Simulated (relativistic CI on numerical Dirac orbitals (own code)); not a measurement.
# What each ingredient does to the levels of Rf CIV

Base calculation: Dirac-Coulomb-Breit CI, orbitals from a KLI potential per configuration, QED by a radiative potential.

CI space: 1s, 2s, 2p, 3s, 3p, 3d, 4s, 4p, 4d, 4f, 5s, 5p, 5d, 5f, 5g, 6s, 6p, 6d. Levels of other configurations are missing.

Variants: (1) QED terms removed; (2) non-relativistic limit. Shifts of the energy above 1s 2S_1/2, in eV, for the lowest level and the first level of each name with at least 55 % of one term (blank where a level changes its place among those of its configuration and J or its character, or is not in the variant):

```
     Level    Base  Δ(1)    Δ(2)
 1s 2S_1/2       0     0       0
2p 2P°_1/2  130495  +385  -20152
 2s 2S_1/2  130679  +326  -20333
2p 2P°_3/2  138941  +390  -28598
3p 2P°_1/2  157423  +404  -26642
 3s 2S_1/2  157477  +386  -26695
 3d 2D_3/2  159938  +410  -29156
3p 2P°_3/2  159943  +404  -29162
 3d 2D_5/2  160520  +409  -29738
4p 2P°_1/2  166453  +408  -28518
 4s 2S_1/2  166475  +400  -28539
 4d 2D_3/2  167494  +410  -29559
4p 2P°_3/2  167497  +408  -29562
4f 2F°_5/2  167742  +410  -29807
```

Run times: 3 timed runs behind this needed 0.22 to 1.5 s of wall time each, on one thread (processor not recorded).
